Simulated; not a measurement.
Cf V, configuration [Rn] 5f8.

All-electron calculation, scalar-relativistic Kohn-Sham, PBE, spin-polarised, spherical densities, finite nucleus; open shells are filled with parallel spins first (spin-orbit coupling, left out, can overturn this in heavy ions); Fermi nuclear charge, rms radius 5.84 fm (estimated from 0.836 A^(1/3) + 0.57 fm). Program: a radial shooting solver on a logarithmic mesh with Libxc functionals.

Energy parts (hartree):
part                       energy
total                 -32910.0306
kinetic                39781.7671
electron-nucleus      -84142.6559
Hartree                11979.2835
exchange-correlation    -528.4253

Orbitals (lengths in bohr, moments of r in powers of bohr; <r^-3> diverges for s and p1/2; r(max) is where P^2 peaks; r(90%) holds 90 % of the orbital's charge):
orbital  occ.  eigenvalue (hartree)  <r^-3>    r(max)  r(90%)
1s down     1             -4980.748       -  0.007212  0.0231
1s up       1             -4980.748       -  0.007212  0.0231
2s up       1             -956.0322       -   0.04370  0.0815
2s down     1             -956.0312       -   0.04370  0.0815
2p up       3             -775.9702   62450   0.03806  0.0809
2p down     3             -775.9692   62450   0.03806  0.0809
3s up       1             -247.5202       -    0.1242   0.198
3s down     1             -247.4888       -    0.1242   0.198
3p up       3             -198.2538   15530    0.1286   0.210
3p down     3             -198.2205   15530    0.1286   0.210
3d up       5             -159.5173    1622    0.1055   0.198
3d down     5             -159.4911    1623    0.1055   0.198
4s up       1             -66.60723       -    0.2757   0.413
4s down     1             -66.58747       -    0.2757   0.413
4p up       3             -50.54840    4224    0.2978   0.453
4p down     3             -50.53215    4223    0.2978   0.453
4d up       5             -35.80168   407.3    0.3003   0.479
4d down     5             -35.78342   407.2    0.3003   0.479
4f up       7             -20.70573   93.40    0.2576   0.485
4f down     7             -20.67604   93.39    0.2577   0.485
5s up       1             -16.54281       -    0.5639   0.831
5s down     1             -16.44686       -    0.5631   0.828
5p up       3             -11.43550    1069    0.6299   0.946
5p down     3             -11.31234    1079    0.6286   0.944
5d up       5              -6.43864   86.59    0.7035    1.12
5d down     5              -6.29467   87.41    0.7014    1.11
6s up       1              -3.72369       -     1.172    1.79
6s down     1              -3.59904       -     1.177    1.81
6p up       3              -2.44399   188.7     1.398    2.20
6p down     3              -2.35489   179.4     1.412    2.24
5f up       7              -1.85719   11.03    0.8570    1.67
5f down     1              -1.71604   10.83    0.8558    1.72

The highest occupied level is 5f down at -46.696 eV. For comparison, the ionisation energy in NIST's Atomic Spectra Database is 52 eV (theoretical). In exact Kohn-Sham theory the highest level is minus the ionisation energy, but local and semilocal functionals leave it too shallow, through self-interaction and a potential that decays too fast; potentials with the right tail come closer.

Time and hardware: the calculation behind this took 0.32 s (wall time) on one thread of Arm Neoverse V2. The host was shared with other jobs.
